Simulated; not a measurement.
All-electron atom: Tb I in [Xe] 4f8.5 5d0.5 6s2 (fractional occupations, a model configuration). All-electron calculation, scalar-relativistic Kohn-Sham, r2SCAN, spin-polarised, spherical densities, finite nucleus; open shells are filled with parallel spins first (spin-orbit coupling, left out, can overturn this in heavy ions); meta-GGA in the generalised Kohn-Sham scheme; Fermi nuclear charge, rms radius 5.06 fm. Program: a radial shooting solver on a logarithmic mesh with Libxc functionals.

Unscreened Slater integrals over Kohn-Sham orbitals (eV). They are taken over the spin-up orbitals.

\begin{tabular}{lr}
integral & value \\ \hline
F0(5d,5d) & 8.5634 \\
F2(5d,5d) & 4.1058 \\
F4(5d,5d) & 2.6070 \\
F0(5d,6s) & 6.8883 \\
G2(5d,6s) & 2.3876 \\
F0(5d,4f) & 11.610 \\
F2(5d,4f) & 2.5112 \\
F4(5d,4f) & 1.1887 \\
G1(5d,4f) & 1.2543 \\
G3(5d,4f) & 0.95350 \\
G5(5d,4f) & 0.71132 \\
F0(5d,5p) & 10.793 \\
F2(5d,5p) & 4.5688 \\
G1(5d,5p) & 5.0460 \\
G3(5d,5p) & 3.0606 \\
F0(6s,6s) & 6.1471 \\
F0(6s,4f) & 8.0188 \\
G3(6s,4f) & 0.24799 \\
F0(6s,5p) & 7.7148 \\
G1(6s,5p) & 0.50953 \\
F0(4f,4f) & 30.071 \\
F2(4f,4f) & 14.047 \\
F4(4f,4f) & 8.7680 \\
F6(4f,4f) & 6.2955 \\
F0(4f,5p) & 19.103 \\
F2(4f,5p) & 6.6031 \\
G2(4f,5p) & 3.5371 \\
G4(4f,5p) & 2.7007 \\
F0(5p,5p) & 15.956 \\
F2(5p,5p) & 8.5662 \\
\end{tabular}

Derived for the open shells (J is the average intra-shell exchange parameter used in DFT+U). 4f: F4/F2 = 0.624, F6/F2 = 0.448, J = (286 F2 + 195 F4 + 250 F6)/6435 = 1.135 eV. 5d: Racah B = F2/49 - 5 F4/441 = 0.05423 eV, C = 35 F4/441 = 0.2069 eV, C/B = 3.82, F4/F2 = 0.635, J = (F2 + F4)/14 = 0.4795 eV.

Run time: the run behind this took 0.26 s on one thread (processor not recorded).
